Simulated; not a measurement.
`[SiH3][BH][GeH2][Cl]` + `CC[Se]C` → `C[Se]B[SiH3]` + `C[CH2][GeH2][Cl]`  (redistribution)

Calculated with an electronic-structure code (gas phase, PBE0-D4/def2-TZVP geometries, no zero-point term in ΔE). CCSD(T)/CBS is the MP2 limit (def2-TZVPP, def2-QZVPP) plus CCSD(T) − MP2 in def2-TZVPP, frozen cores. Functionals use def2-TZVPP. For Ge, Se outer-core shells are correlated without core-valence functions, which leaves a few kJ/mol of doubt a bond. Scalar relativity is left out up to krypton. Each species was taken in one conformer, which may not be the lowest.

| level | ΔE (eV) |
| --- | --- |
| r2SCAN0-D4 | -1.50 |
| MP2/def2-SVP | -1.66 |

Task: What does CCSD(T)/CBS give? (Estimate.)

Result: The calculation gave: -1.49 eV. The listed levels differ from it by -0.01, -0.17 eV.

Largest T1 diagnostic among the species: 0.014.

Leaving LDA and LC-ωPBE aside and taking each functional with its dispersion term where it has one, the values, not all of them listed here, spread over 0.09 eV, from PBE-QIDH to ωB97X-V. LDA lies −0.09 eV from PBE without D4. At CCSD(T), def2-SVP lies −0.10 eV from the extrapolated value and def2-TZVPP −0.00 eV.

CCSD(T)/CBS has its own doubt, a few kJ/mol and more with outer-core shells, so smaller differences from it don't rank the levels.

Wall times of runs on species here (10 to 12 atoms): LC-wPBE/def2-TZVPP single point (4 runs), 2.4 to 11 s each; CCSD(T)/def2-TZVPP single point (4 runs), 2.5 to 4 min each. They ran on 4 threads of AMD EPYC 7R43 or Arm Neoverse V1 (where recorded). Some hosts were shared with other jobs. The program was a development build.
